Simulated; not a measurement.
## One elementary step

Start structure (C₂H₆BClO, singlet), relaxed at PBE0-D4/def2-TZVP:

```json
{"atom": "B1", "x (Å)": "-0.3407", "y (Å)": "1.1142", "z (Å)": "0.4256"}
{"atom": "C2", "x (Å)": "0.4941", "y (Å)": "-0.0631", "z (Å)": "-0.1919"}
{"atom": "C3", "x (Å)": "-0.1206", "y (Å)": "-1.4557", "z (Å)": "-0.1109"}
{"atom": "O4", "x (Å)": "-0.2816", "y (Å)": "2.3909", "z (Å)": "-0.0113"}
{"atom": "H5", "x (Å)": "0.2984", "y (Å)": "2.4972", "z (Å)": "-0.7702"}
{"atom": "Cl6", "x (Å)": "-1.4046", "y (Å)": "0.8429", "z (Å)": "1.8125"}
{"atom": "H7", "x (Å)": "0.7487", "y (Å)": "0.1792", "z (Å)": "-1.2316"}
{"atom": "H8", "x (Å)": "1.4553", "y (Å)": "-0.0598", "z (Å)": "0.3434"}
{"atom": "H9", "x (Å)": "-1.0644", "y (Å)": "-1.5052", "z (Å)": "-0.6588"}
{"atom": "H10", "x (Å)": "-0.3324", "y (Å)": "-1.7300", "z (Å)": "0.9237"}
{"atom": "H11", "x (Å)": "0.5478", "y (Å)": "-2.2105", "z (Å)": "-0.5306"}
```

The step: C₂H₆BClO ([CH3][CH2][B]([OH])[Cl]) → C₂H₆ (CC) + BClO; bonds formed: C2–H5; bonds broken: B1–C2, O4–H5. Computed with an electronic-structure code (basis: def2-TZVPP and def2-QZVPP); correlated methods freeze the cores. Extrapolation: Hartree–Fock as exp(−7.88 √X), correlation as X^−2.97. Energies below are by CCSD(T) at an estimated basis limit (MP2 extrapolated from triple and quadruple zeta, plus CCSD(T) − MP2 in triple zeta).

**Question.** What are the electronic barrier and the energy of the step, from the start structure to the end structure? (Judge from chemistry; the value comes from the calculation.)

**Answer.** By the calculation: Barrier 65.17 kcal/mol; step energy 19.61 kcal/mol (uphill); reverse barrier, their difference, 45.56 kcal/mol. Barrier and step energy count from the start structure, the reverse barrier from the end structure.

The saddle point: One imaginary mode of 1271i cm⁻¹.
| pair | start (Å) | saddle (Å) | end (Å) |
| --- | --- | --- | --- |
| C2–H5 | 2.63 | 1.31 | 1.09 |
| B1–C2 | 1.57 | 1.82 | 3.53 |
| O4–H5 | 0.96 | 1.42 | 2.93 |

Zero-point energy (harmonic, PBE0-D4): ZPE is 54.01 kcal/mol at the start and 50.55 kcal/mol at the saddle, so the barrier goes from 65.17 to 61.71 kcal/mol.

T1 diagnostic: at most 0.014.

Labels in which every atom is bracketed show which atoms are joined, not bond orders.

For scale, one of the runs: CCSD(T)/def2-TZVPP, 250 basis functions, launched by `dft run in.yaml --threads 4 --pin off --events-out ev --progress --plain --max-ram 9574MiB`. The run took 110 s on 4 CPU threads of an Arm Neoverse V2 (shared host), with 5.5 GiB of host memory at its peak.
